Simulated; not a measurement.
Po III, 82 electrons, occupied as [Hg] 6p2. All-electron calculation, scalar-relativistic Kohn-Sham, PBE, spin-polarised, spherical densities, finite nucleus; open shells are filled with parallel spins first (spin-orbit coupling, left out, can overturn this in heavy ions); Fermi nuclear charge, rms radius 5.5628 fm. Program: a radial shooting solver on a logarithmic mesh with Libxc functionals.

X-ray form factor f0, the Fourier transform of the density (f0(0) = 82):

| sin(theta)/lambda (1/angstrom) | f0 (electrons) |
|---|---|
| 0.05 | 81.061 |
| 0.1 | 78.509 |
| 0.15 | 74.948 |
| 0.2 | 70.980 |
| 0.25 | 66.996 |
| 0.3 | 63.181 |
| 0.4 | 56.261 |
| 0.5 | 50.318 |
| 0.6 | 45.288 |
| 0.8 | 37.381 |
| 1 | 31.296 |
| 1.25 | 25.269 |
| 1.5 | 20.783 |
| 2 | 15.632 |

Cost: the run behind this took 0.23 s of wall time on one thread (processor not recorded).
